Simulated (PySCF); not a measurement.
Input for PySCF:
```python
from pyscf import gto, scf

mol = gto.M(
    atom='''
C    -2.394361    0.280555    0.618294
C    -1.044859    0.872309    0.612528
I     0.562676   -0.174549   -0.186146
H    -3.017663    0.802578    1.344775
H    -2.888038    0.370817   -0.358207
H    -2.362735   -0.778850    0.868952
H    -0.918050    1.939375    0.625264
''',
    basis='def2-tzvp',
    ecp={'I': 'def2-tzvp'},
    charge=1,
    spin=2,
    verbose=5,
)

mf = scf.UHF(mol)
mf = mf.density_fit(auxbasis='def2-universal-jkfit')
mf.kernel()
mf.analyze()
```

Q: What does this run give for the nuclear repulsion energy, number of basis functions, HOMO energy, <S^2>?

A: 
nuclear repulsion energy: 111.9548 Eh
number of basis functions: 136
HOMO energy: -15.50 eV
<S^2>: 2.024

These values belong to the state on which the SCF converged, which isn't shown to be the lowest.
